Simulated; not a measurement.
Effect of the nuclear size on neutral curium, [Rn] 5f7 6d1 7s2. All-electron calculation, Dirac Kohn-Sham, exchange-only LDA, spin-unpolarised, spherical densities, finite nucleus; open shells are shared between the two j in proportion to 2j + 1; Fermi nuclear charge, rms radius 5.8153 fm. Program: a radial shooting solver on a logarithmic mesh with Libxc functionals. The rms radius is varied about that value; shifts are against it.

rms radius (fm)  total energy shift (eV)  density at nucleus (e/bohr^3)  1s1/2 shift (meV)  2s1/2 shift (meV)  6s1/2 shift (meV)  6p1/2 shift (meV)  7s1/2 shift (meV)  6d5/2 shift (meV)  7p1/2 (empty) shift (meV)
4.6871                              -192                       9.88e+06             -73300             -12900              -42.2              0.435              -2.74               2.19                      0.866
5.4722                             -60.0                      8.967e+06             -22900              -4040              -13.2              0.132             -0.858              0.685                      0.271
5.8153                                 0                      8.633e+06              0.000              0.000              0.000              0.000              0.000              0.000                      0.000
6.2049                              69.8                      8.289e+06              26700               4690               15.3             -0.150              0.997             -0.797                     -0.314
6.8737                               193                      7.772e+06              74000              13000               42.5             -0.406               2.76              -2.21                     -0.871

Slopes of the eigenvalues against <r^2> in GHz/fm^2, as finite differences over the two radii next to the reference (eigenvalue slopes, not the field-shift constants of lines): 1s1/2 1400000, 2s1/2 247000, 6s1/2 807, 6p1/2 -7.98, 7s1/2 52.4, 6d5/2 -41.9, 7p1/2 (empty) -16.5.

Cost: 5 timed runs behind this needed 0.32 to 0.34 s of wall time each (median 0.33 s), on one thread (processor not recorded).
